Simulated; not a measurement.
input.yaml

```yaml
crystal:
  periodic: [false, false, false]
  atoms:
    - { symbol: Sn, position_ang: [-0.505857, -0.135583, -0.514601] }
    - { symbol: H, position_ang: [-0.167038, 0.473733, 2.348871] }
    - { symbol: H, position_ang: [0.953784, -0.125113, 0.381174] }
    - { symbol: H, position_ang: [-0.489806, 1.237161, -1.543131] }
    - { symbol: H, position_ang: [-0.481352, -1.527726, -1.516671] }
    - { symbol: Si, position_ang: [-2.569317, -0.113928, 0.92502] }
    - { symbol: H, position_ang: [-3.754111, -0.446019, 0.074428] }
    - { symbol: H, position_ang: [-2.486281, -1.121982, 2.023046] }
    - { symbol: H, position_ang: [-2.789549, 1.238147, 1.518576] }
    - { symbol: H, position_ang: [-0.747671, 0.521311, 2.767189] }
basis:
  gaussian: { orbitals: def2-SVP }
hamiltonian:
  xc: r2scan
  dispersion: d4
relax:
  f_tol: 0.03
  max_steps: 50
```

Run as:

```bash
$ dft run input.yaml --threads 2 --pin off --max-ram 3072MiB --backend cpu --events-out ev --progress --plain --runs-dir out
```

Hardware: 2 threads of Intel(R) Xeon(R) Platinum 8488C (Sapphire Rapids), on a shared host.

**Question.** Roughly how long does this run take, and how much memory?

**Answer.** 11 s, with a peak of 0.16 GiB, for 7 ionic steps.
